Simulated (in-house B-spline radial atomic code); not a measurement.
Orbital energies and mean radii along the 67-electron series, configuration [Kr] 4d10 4f14 5s2 5p5. The effective charge is n√(-2ε), a non-relativistic measure. Computed with a B-spline radial code for spherical atoms: non-relativistic Hartree-Fock, average of the configuration, point nuclei.

For ions that NIST doesn't list, the configuration is carried over from the isoelectronic series.

This level leaves out relativity, spin-orbit splitting included, which matters for heavy ions.

```tsv
ion	Z	energy of 5p (Eh)	mean radius of 5p (bohr)	energy of 3p (Eh)	mean radius of 3p (bohr)	energy of 3d (Eh)	mean radius of 3d (bohr)	energy of 4f (Eh)	mean radius of 4f (bohr)	effective charge of 5p
Bk30+	97	-35.788	0.64942	-210.43	0.15255	-189.26	0.13202	-51.131	0.30868	42.301
Cf31+	98	-37.628	0.63727	-217.16	0.15075	-195.7	0.13041	-53.902	0.30307	43.375
Es32+	99	-39.508	0.62559	-224.01	0.14899	-202.25	0.12883	-56.737	0.29768	44.446
Fm33+	100	-41.43	0.61437	-230.97	0.14728	-208.91	0.1273	-59.637	0.29249	45.514
Md34+	101	-43.393	0.60356	-238.05	0.1456	-215.69	0.12579	-62.601	0.28749	46.579
No35+	102	?	?	?	?	?	?	?	?	?
Lr36+	103	-47.441	0.58311	-252.54	0.14235	-229.59	0.12289	-68.722	0.27802	48.704
Rf37+	104	-49.527	0.57343	-259.96	0.14078	-236.7	0.12149	-71.878	0.27353	49.763
Db38+	105	?	?	?	?	?	?	?	?	?
Sg39+	106	-53.82	0.55504	-275.13	0.13774	-251.28	0.11878	-78.383	0.265	51.875
Bh40+	107	-56.028	0.5463	-282.89	0.13627	-258.73	0.11747	-81.732	0.26094	52.928
Hs41+	108	-58.276	0.53785	-290.76	0.13483	-266.3	0.11619	-85.144	0.25701	53.98
Mt42+	109	-60.565	0.52966	-298.74	0.13341	-273.98	0.11493	-88.62	0.25321	55.03
Ds43+	110	-62.895	0.52174	-306.83	0.13203	-281.78	0.1137	-92.159	0.24952	56.078
Rg44+	111	?	?	?	?	?	?	?	?	?
Cn45+	112	-67.676	0.5066	-323.36	0.12934	-297.7	0.11132	-99.429	0.24247	58.171
Fl47+	114	-72.62	0.49236	-340.34	0.12676	-314.08	0.10903	-106.95	0.23582	60.258
Mc48+	115	-75.153	0.48554	-348.99	0.12551	-322.43	0.10792	-110.81	0.23264	61.3
Lv49+	116	-77.726	0.47892	-357.76	0.12428	-330.9	0.10684	-114.73	0.22955	62.34
Ts50+	117	-80.339	0.47248	-366.65	0.12308	-339.48	0.10577	-118.72	0.22654	63.38
Og51+	118	-82.993	0.46622	-375.64	0.1219	-348.17	0.10473	-122.76	0.22361	64.418
```

Task: Fill in the row of No35+.

Result: energy of 5p (Eh): -45.397; mean radius of 5p (bohr): 0.59315; energy of 3p (Eh): -245.24; mean radius of 3p (bohr): 0.14396; energy of 3d (Eh): -222.58; mean radius of 3d (bohr): 0.12433; energy of 4f (Eh): -65.629; mean radius of 4f (bohr): 0.28267; effective charge of 5p: 47.643.

Task: Fill in the row of Db38+.

Result: energy of 5p (Eh): -51.653; mean radius of 5p (bohr): 0.56407; energy of 3p (Eh): -267.49; mean radius of 3p (bohr): 0.13925; energy of 3d (Eh): -243.93; mean radius of 3d (bohr): 0.12012; energy of 4f (Eh): -75.099; mean radius of 4f (bohr): 0.2692; effective charge of 5p: 50.82.

Task: Fill in the row of Rg44+.

Result: energy of 5p (Eh): -65.265; mean radius of 5p (bohr): 0.51405; energy of 3p (Eh): -315.04; mean radius of 3p (bohr): 0.13067; energy of 3d (Eh): -289.68; mean radius of 3d (bohr): 0.1125; energy of 4f (Eh): -95.762; mean radius of 4f (bohr): 0.24594; effective charge of 5p: 57.125.

Task: How does the screening of 5p change?

Result: Z less the effective charge goes from 54.70 at Z = 97 to 53.58 at Z = 118.

Run times: 21 timed runs behind this took 0.06 to 0.11 s of wall time each (median 0.09 s), on one thread (processor not recorded).
